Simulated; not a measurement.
Family: cubic cages (RSiO1.5)8. Isolated molecules, 0 K electronic values unless said otherwise. Each species was relaxed from one start; no search for lower structures was made at this level. Multiplicities of some members were assumed.

Calculation: PBE0-D3(BJ)/def2-SVP // PBE-D3(BJ)/def2-SVP run with an electronic-structure code. All candidates: neutral, multiplicity 1.

| Item | Value |
|---|---|
| vertical ionisation energy (Delta-SCF) | 8.34 eV |
| HOMO | -7.17 eV |
| LUMO | 0.78 eV |

Problem. Name which member has these values.
A. (OHSiO1.5)8 cube
B. (NH2SiO1.5)8 cube
C. (OCH3SiO1.5)8 cube
D. (C2H5SiO1.5)8 cube

Solution. B, (NH2SiO1.5)8 cube. The others give (C2H5SiO1.5)8 cube: 9.32 eV, -8.27 eV, 0.68 eV; (OCH3SiO1.5)8 cube: 9.46 eV, -8.34 eV, 0.08 eV; (OHSiO1.5)8 cube: 10.34 eV, -9.05 eV, -0.07 eV
